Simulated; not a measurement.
Geometry optimisation, RKS BLYP/def2-SVP.

Input file:

```yaml
crystal:
  periodic: [false, false, false]
  atoms:
    - { symbol: C, position_ang: [-1.681, -0.0131, 0.6167] }
    - { symbol: Si, position_ang: [-0.1016, -0.5671, 1.2885] }
    - { symbol: O, position_ang: [1.0597, -0.5289, 0.2635] }
    - { symbol: Si, position_ang: [1.6691, 0.6885, -0.5982] }
    - { symbol: S, position_ang: [0.8567, 0.2079, -2.5767] }
    - { symbol: H, position_ang: [-1.9724, -0.4645, -0.3323] }
    - { symbol: H, position_ang: [-2.5106, -0.1633, 1.3198] }
    - { symbol: H, position_ang: [-1.6707, 1.1255, 0.4041] }
    - { symbol: H, position_ang: [0.2532, 0.2516, 2.5365] }
    - { symbol: H, position_ang: [1.81961, -1.10637, 0.00051] }
    - { symbol: H, position_ang: [1.0967, -1.0981, -2.4603] }
basis:
  gaussian: { orbitals: def2-SVP }
hamiltonian:
  xc: blyp
relax:
  f_tol: 0.02
  max_steps: 50
output:
  orbitals: {}
```

Run as:

```bash
$ dft run input.yaml --threads 2 --pin off --max-ram 3072MiB --backend cpu --events-out ev --progress --plain --runs-dir out
```

Question: Where does it end, and by what steps?

Answer: It converged. After 30 steps the energy has fallen by 4.076 eV; H11 moved furthest, 1.84 Å. The start is strongly strained (largest force component 8 eV/Å).

```
step  energy less start (eV)  largest force component (eV/Å)  accepted
   0                  0.0000                           8.375       yes
   2                 -3.2429                           1.766       yes
   4                 -3.5714                           0.445       yes
   6                 -3.6899                           0.227       yes
   8                 -3.7175                           0.252       yes
  10                 -3.7747                           0.540       yes
  12                 -3.9183                           0.581       yes
  14                 -4.0214                           0.425       yes
  16                 -4.0404                           0.279        no
  18                 -4.0691                           0.079       yes
  20                 -4.0710                           0.045       yes
  22                 -4.0717                           0.295        no
  24                 -4.0740                           0.025       yes
  26                 -4.0749                           0.125        no
  28                 -4.0762                           0.030       yes
  30                 -4.0764                           0.013       yes
```

```xyz
11
Properties=species:S:1:pos:R:3
C -1.568 -0.324 0.431
Si -0.099 -0.311 1.704
O 1.307 -1.046 0.563
Si 2.022 0.629 0.040
S 1.145 0.815 -2.011
H -1.820 -1.371 0.151
H -2.461 0.076 0.960
H -1.444 0.266 -0.502
H 0.714 1.082 1.140
H 1.087 -1.679 -0.153
H -0.064 0.195 -1.860
```

Whether the end is a true minimum wasn't checked by a vibrational analysis.

The run took 29 s on 2 threads of AMD EPYC 9R45 96-Core Processor (Zen 5), with other jobs on the host, peak memory 0.18 GiB.
